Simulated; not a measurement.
Reactions of B2H6Si, SMILES `BB[SiH3]`.

Gas-phase electronic energies from the program, PBE0-D4/def2-TZVP geometries. CBS: MP2 limit from def2 TZ/QZ plus the TZ coupled-cluster correction, frozen cores. This one scheme is used for every species. Functionals use def2-TZVPP. B3LYP here is the variant with VWN-RPA as its local correlation; programs differ in this. For Ga, Ge outer-core shells are correlated without core-valence functions, which leaves a few kJ/mol of doubt a bond. Scalar relativity is left out up to krypton. One conformer a species, not always the lowest. Close contacts that the SMILES don't draw, and that count in the energies: H···Al 1.90 Å in `C[Si]1([SiH3])[BH][AlH]1`.

| reaction | CCSD(T)/CBS(def2) (eV) |
| --- | --- |
| `BB[SiH3]` + `CO[SiH2]CS` → `B[SiH2]CS` + `COB[SiH3]` | -0.16 |
| `BB[SiH3]` + `F[SiH2]OBS` → `BB[SiH2]F` + `[SiH3]OBS` | 0.28 |
| `BB[SiH3]` + `[OH][Ge][Cl]` → `[SiH3][O][Ge][Cl]` + `BB` | ? |
| `BB[SiH3]` + `C[Si]1(O)[BH][AlH]1` → `C[Si]1([SiH3])[BH][AlH]1` + `BBO` | -0.78 |
| `BB[SiH3]` + `C=CN(C)[SiH3]` → `BN([SiH3])C=C` + `CB[SiH3]` | -2.04 |
| `BB[SiH3]` + HCl → `BBCl` + SiH₄ | ? |
| `BB[SiH3]` + `F[CH]([GaH2])[SiH2]Cl` → `F[CH]([GaH2])B[SiH3]` + `B[SiH2]Cl` | -0.42 |
| `BB[SiH3]` + `Fc1ccccc1F` → `BB[SiH2]F` + `Fc1ccccc1` | -2.29 |
| `BB[SiH3]` + `F[SiH2]N[SiH3]` → `F[SiH2]B[SiH3]` + `BN[SiH3]` | ? |
| `BB[SiH3]` + `O[SiH2][NH][AlH2]` → `[AlH2][NH][SiH2]O[SiH3]` + `BB` | -1.12 |

Question: Fill in the missing values. (Estimate.)

Answer: the program gave: `BB[SiH3]` + `[OH][Ge][Cl]` → `[SiH3][O][Ge][Cl]` + `BB`: -1.03 eV; `BB[SiH3]` + HCl → `BBCl` + SiH₄: -0.97 eV; `BB[SiH3]` + `F[SiH2]N[SiH3]` → `F[SiH2]B[SiH3]` + `BN[SiH3]`: -0.34 eV.

Largest T1 diagnostic: 0.016, for `C[Si]1([SiH3])[BH][AlH]1`.

Wall times of runs on species here (2 to 14 atoms): PBE0-D4/def2-TZVPP single point (29 runs), 0.2 to 6 s each on 2 to 4 threads, plus one NVIDIA H100 GPU for 2 of the runs; PBE0-D4/def2-TZVP vibrational analysis (27 runs), 1.5 s to 4.7 min each on 2 to 4 threads, plus one NVIDIA H100 GPU for 3 of the runs. They ran on various AMD EPYC, Arm Neoverse and Intel Xeon processors (where recorded). Some hosts and some GPUs were shared, and the program was a development build.
